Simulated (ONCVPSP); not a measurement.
Pseudopotential generation for protactinium: ONCV, PBE, scalar-relativistic.

ONCVPSP 4.0.1 input, shortened (lines: element, Z, core and valence counts, functional; n l f; lmax; l rc ep ncon nbas qcut; lloc lpopt rc5 dvloc0; l nproj debl; icmod fcfact rcfact), PBE, scalar-relativistic:

```
  Pa 91.00   13    5        4      upf
    1    0    2.00
    2    0    2.00
    2    1    6.00
    3    0    2.00
    3    1    6.00
    3    2   10.00
    4    0    2.00
    4    1    6.00
    4    2   10.00
    4    3   14.00
    5    0    2.00
    5    1    6.00
    5    2   10.00
    5    3    2.00
    6    0    2.00
    6    1    6.00
    6    2    1.50
    7    0    1.50
    3
    0    2.75    0.00    3    7    3.40
    1    2.75    0.00    5    8    4.80
    2    4.00    0.00    4    9    4.50
    3    2.00    0.00    3    7    8.40
    4    3    1.95    0.00
    0    2    0.40
    1    2    2.40
    2    2    1.10
    3    1    3.90
    3    4.25    1.60
```

All-electron outer shells of the reference configuration (PBE, scalar-relativistic, ld1.x):

```csv
shell,level (eV),outermost node (bohr),outermost maximum (bohr)
5d,-92.68,0.43,0.82
6s,-45.23,0.80,1.39
6p,-22.00,0.91,1.65
7s,-3.99,1.80,3.58
6d,-2.13,1.10,2.49
5f,-1.94,0.45,1.11
```

Calculated quality:

- Cutoffs needed: 27 Ha and 30 Ha (the cutoffs (Ha) at which the residual kinetic energy of the hardest occupied pseudo-wave falls to 1 and 0.1 mHa per electron)
- Ghost test: no bound ghost flagged; GHOST(+) flagged for s at 54.0 eV
- Largest excitation error: -25 meV (all-electron minus pseudo) for 5f2 6s2 6p6 6d1 7s0, out of 4 test configurations
- rms error of d²Exc/dni dnj: 6.06 mHa without and 2.07 mHa with the model core

Generation and tests took about 7.3 s on one core of a shared server CPU.
